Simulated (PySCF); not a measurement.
Electron correlation in Cm⁵⁸⁺ (curium, charge +58)

Starting occupation: [Kr] 4d2, 4d3/2 with m_j = +1/2, +3/2. Calculation: PySCF 2.14, in an even-tempered Gaussian basis (16 s from 9.9 bohr⁻², ratio 2.8; 14 p from 13 bohr⁻², ratio 2.8; 9 d from 13 bohr⁻², ratio 2.8; 3 f from 47 bohr⁻², ratio 3); X2C-1e with screened-nucleus spin-orbit coupling, Gaussian nucleus. Frozen: [Ar] 3d10; 10 electrons correlated; the 90 highest virtual spinors left out.

MP2 pair energies summed by pair of shells (mhartree):

| pair | energy | share (%) |
| --- | --- | --- |
| 4p3/2-4p3/2 | -108.50 | 39.5 |
| 4p1/2-4p3/2 | -49.46 | 18.0 |
| 4d3/2-4p3/2 | -43.81 | 16.0 |
| 4d3/2-4p1/2 | -19.28 | 7.0 |
| 4p3/2-4s1/2 | -16.17 | 5.9 |
| 4d3/2-4s1/2 | -10.21 | 3.7 |
| 4p1/2-4s1/2 | -9.77 | 3.6 |
| 4s1/2-4s1/2 | -6.86 | 2.5 |
| 4p1/2-4p1/2 | -5.84 | 2.1 |
| 4d3/2-4d3/2 | -4.47 | 1.6 |

Total MP2 correlation energy: -274.36 mhartree.

At this charge the one-electron X2C treatment keeps the bare 1/r₁₂, with no two-electron picture change or Breit term. The effect here is smaller than on the frozen 1s shell.

Time and hardware: the PySCF run behind this took 1.1 s on one thread of Arm Neoverse N1. The host was shared with other jobs. Work shared with other runs, such as the integrals, isn't counted.
